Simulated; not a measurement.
## Reading a saddle point

A first-order saddle point of C4H12GeS, closed shell, PBE0-D4/def2-TZVP, with one imaginary mode of 1118i cm⁻¹:

Ge1  (-0.404, -2.570, 1.115)
S2  (-0.353, -1.855, -0.935)
C3  (0.174, 0.929, -0.391)
C4  (-0.436, 1.394, -1.651)
C5  (-0.575, 1.097, 0.868)
C6  (1.515, 0.477, -0.385)
H7  (1.161, -0.657, -0.615)
H8  (-1.783, -2.302, 1.765)
H9  (-0.099, -4.078, 1.233)
H10  (0.643, -1.832, 1.999)
H11  (-1.518, 1.277, -1.658)
H12  (-0.204, 2.467, -1.744)
H13  (0.000, 0.892, -2.515)
H14  (-0.156, 0.503, 1.679)
H15  (-1.636, 0.879, 0.747)
H16  (-0.483, 2.157, 1.151)
H17  (2.128, 0.759, -1.238)
H18  (2.026, 0.463, 0.574)
(Å)

Program: an electronic-structure code. Basis: def2-TZVPP and def2-QZVPP. Cores are frozen in the correlated methods. Filled d shells of the heavier atoms are correlated. The def2 sets are not built for correlating such inner shells, so the correlated values are less sure here. Extrapolation: Hartree–Fock as exp(−7.88 √X), correlation as X^−2.97.

(1) Which contacts change along the imaginary mode, and what lies on either side? (A judgement: the text doesn't fix the answer.)

(2) Which side is lower, and how far does the saddle lie above each? (Judge from chemistry; the value comes from the calculation.)

The T1 diagnostic stays at or below 0.027. The T1 diagnostic is large here, which may signal multireference character or strong orbital relaxation, so CCSD(T) is less sure.

Results:

(1) By the calculation: The step is C₄H₁₂GeS ([CH3][C]([CH3])([CH3])[S][GeH3]) → GeH₄S ([SH][GeH3]) + C₄H₈ (C=C(C)C), with the molecules in contact on both sides. Shortening one way: S2–H7; lengthening the same way: S2–C3, C6–H7.
```json
{"pair": "S2–H7", "one side (Å)": "2.94", "saddle (Å)": "1.96", "other side (Å)": "1.35"}
{"pair": "S2–C3", "one side (Å)": "1.85", "saddle (Å)": "2.89", "other side (Å)": "3.73"}
{"pair": "C6–H7", "one side (Å)": "1.09", "saddle (Å)": "1.21", "other side (Å)": "2.60"}
```

(2) The calculation gives: The side with S2–C3, C6–H7 short is lower by 0.785 eV; the saddle lies 2.686 eV above it and 1.901 eV above the other (CCSD(T) at an estimated basis limit (MP2 extrapolated from triple and quadruple zeta, plus CCSD(T) − MP2 in triple zeta); electronic energies).

Labels in which every atom is bracketed show which atoms are joined, not bond orders.

For scale, one of the runs: CCSD(T)/def2-TZVPP, 382 basis functions, launched by `dft run in.yaml --threads 2 --pin off --events-out ev --progress --plain --max-ram 20480MiB --backend cuda --devices 0, --max-vram 18GiB`. The run took 27 s on 2 CPU threads of an AMD EPYC 7R13 and a share of one NVIDIA H100 (shared host), with 1.6 GiB of host memory at its peak.
